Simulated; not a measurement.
Results of a calculation; reference values are marked as such.
Fr4+, configuration [Hg] 6p3. Code: a radial shooting solver on a logarithmic mesh with Libxc functionals. Model: Dirac Kohn-Sham, PBE, spin-unpolarised, spherical densities, finite nucleus; open shells fill j = l - 1/2 first; Fermi nuclear charge, rms radius 5.6951 fm.

Radial electron density D(r) = 4 pi r^2 rho(r):

r (bohr)  D(r) (e/bohr)
0.002942          64.92
0.003956          86.02
0.005318          107.4
0.00715           124.3
0.009613          131.2
0.01292           126.2
0.01738           116.9
0.02336           119.3
0.03141           142.0
0.04223           164.7
0.05678           156.0
0.07633           133.6
0.1026            146.3
0.138             155.9
0.1855            111.6
0.2494            96.84
0.338             109.6
0.4545            69.53
0.611             37.08
0.8215            29.34
1.104             17.35
1.485             8.275
1.996             3.813
2.684             1.068
3.609            0.1244
4.852          0.004332

D(r) has 4 maxima, at r = 0.00977, 0.0457, 0.126, 0.320 bohr, and minima at 0.0196, 0.0807, 0.228 bohr, inside which lie 2.05, 10.97, 30.17 electrons.

The run behind this took 0.22 s on one thread (processor not recorded).
